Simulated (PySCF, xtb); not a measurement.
CH5GaO2, SMILES C[O][GaH][OH]. Other conformers were not sampled.

Harmonic wavenumbers (cm⁻¹) from GFN2-xTB run with xtb 6.7.1 at its own minimum, in rising order: 82, 85, 170, 221, 292, 329, 429, 450, 537, 585, 1078, 1128, 1131, 1405, 1472, 1475, 1904, 2935, 2943, 2950, 3676.

**Question.** What does PySCF 2.14.0 with PBE-D3(BJ)/def2-SVP give at its own minimum? (Estimate from the structure and the level; the computed values follow.)

**Answer.** 70, 127, 138, 270, 331, 440, 565, 606, 673, 793, 1095, 1135, 1160, 1420, 1420, 1423, 1978, 2915, 2991, 3001, 3742. Paired by order, the mean absolute difference is 64 cm⁻¹ and the zero-point energies are 36.1 and 37.6 kcal/mol.
